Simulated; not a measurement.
Species: C5H8, SMILES `C#CC(C)C` (charge 0, multiplicity 1).

Question: Give a relaxed geometry from B3LYP-D3(BJ)/def2-TZVP.

Answer: This is not unique; one that fits is the end point of this relaxation (other conformers can exist; outside a Z-matrix the atoms follow the SMILES, hydrogens last).
Cartesian coordinates (Å) in one orientation:
```xyz
13

C      1.653     0.291    -1.874
C      1.021     0.216    -0.856
C      0.230     0.116     0.369
C     -0.217    -1.332     0.617
C     -0.969     1.075     0.328
H      2.215     0.359    -2.773
H      0.876     0.418     1.201
H     -0.867    -1.674    -0.190
H     -0.770    -1.399     1.556
H      0.640    -2.004     0.670
H     -1.525     1.021     1.265
H     -1.642     0.808    -0.489
H     -0.644     2.104     0.176
```
